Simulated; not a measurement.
Results of a calculation; reference values are marked as such.
Valence configurations of U IV (all share [Rn]). Level of theory: scalar-relativistic Kohn-Sham, BLYP, spin-polarised, spherical densities, finite nucleus; open shells are filled with parallel spins first (spin-orbit coupling, left out, can overturn this in heavy ions); Fermi nuclear charge, rms radius 5.8571 fm (a radial shooting solver on a logarithmic mesh with Libxc functionals). Energies are relative to 5f3; eigenvalues in eV for spin up.

valence          E (eV)  moment (Bohr magnetons)    e(5f)    e(6d)    e(7p)    e(7s)
5f3               0.000                        3  -26.200        -        -        -
5f2.5 7s0.5       2.424                        3  -28.742        -        -  -23.150
5f2 6d1           4.663                        3  -29.626  -24.040        -        -
5f2 7s1           5.666                        3  -31.386        -        -  -24.108
5f1 6d2          11.339                        3  -33.200  -25.530        -        -
5f2 7p1          11.980                        3  -32.579        -  -18.486        -
5f1 7s2          15.528                        1  -36.904        -        -  -25.430
6d2 7s1          22.501                        3        -  -28.240        -  -25.790
6d1 7s1 7p1      32.264                        3        -  -30.312  -20.212  -27.408
6d1 7s0.5 7p1.5  35.863                        3        -  -30.729  -20.517  -27.715

NIST lists [Rn] 5f3 as the ground configuration; this level of theory agrees among the configurations tried. The energies are those of spherical high-spin densities, not of single terms.

Run times: 10 timed runs behind this took 0.34 to 0.36 s of wall time each (median 0.35 s), on one thread (processor not recorded).
